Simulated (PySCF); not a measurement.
## Which basis set comes closest?

Molecule: SMILES CC(=O)c1ccoc1, C6H6O2.

Structure with atom numbers: `[CH3:1][C:2](=[O:3])[c:4]1[cH:5][cH:6][o:7][cH:8]1`. Each H is labelled by its parent atom.

Geometry PBE0-D3(BJ)/def2-SVP throughout; GIAO in PySCF 2.14.0 with density-fitted response routines, gas phase, one conformer, non-relativistic; equivalent atoms averaged; functional PBE0.

Reference values (estimated from measurements, as parent shift plus tabulated substituent increments; solution, not stated per compound (mostly CDCl3 or CCl4); Pretsch, Buehlmann, Badertscher, Structure Determination of Organic Compounds, 4th ed. (2009)): δ(H(C8)) = 7.84 ppm, δ(H(C5)) = 6.66 ppm, δ(H(C6)) = 7.26 ppm. Computed shifts are taken against TMS, calculated as an isolated molecule at each level.

Q: How do the basis sets STO-3G, pcSseg-0, 6-31G, 6-31G*, cc-pVDZ, def2-SVP, pcSseg-1, aug-cc-pVDZ, 6-311+G(2d,p), def2-TZVP, cc-pVTZ perform against the reference? Times are CPU seconds on shared hosts with different chips, so compare them loosely.

A: 
| basis set | functions | H(C8) | H(C5) | H(C6) | mean abs. error H | core-s |
| --- | --- | --- | --- | --- | --- | --- |
| STO-3G | 46 | 7.45 | 6.06 | 6.78 | 0.49 | 3.5 |
| pcSseg-0 | 84 | 8.26 | 6.75 | 7.40 | 0.22 | 5.5 |
| 6-31G | 84 | 8.23 | 6.64 | 7.40 | 0.18 | 7.3 |
| 6-31G* | 124 | 7.90 | 6.37 | 7.11 | 0.17 | 11 |
| cc-pVDZ | 142 | 7.98 | 6.49 | 7.18 | 0.13 | 12 |
| def2-SVP | 142 | 7.77 | 6.54 | 6.95 | 0.17 | 10 |
| pcSseg-1 | 166 | 8.11 | 6.68 | 7.32 | 0.12 | 20 |
| aug-cc-pVDZ | 238 | 8.28 | 6.85 | 7.56 | 0.31 | 25 |
| 6-311+G(2d,p) | 252 | 8.21 | 6.76 | 7.44 | 0.22 | 32 |
| def2-TZVP | 284 | 8.18 | 6.82 | 7.42 | 0.22 | 34 |
| cc-pVTZ | 324 | 8.14 | 6.79 | 7.38 | 0.18 | 40 |

For 1H the closest is pcSseg-1 (0.12 ppm, with cc-pVDZ practically level) and the furthest STO-3G (0.49 ppm). Where a smaller basis beats a larger one, errors probably cancel. One molecule is a small sample, and vibrational and solvent effects are absent from the calculation.

A small basis that lands close on one nucleus may do so by chance; judge by the trend and by all nuclei.
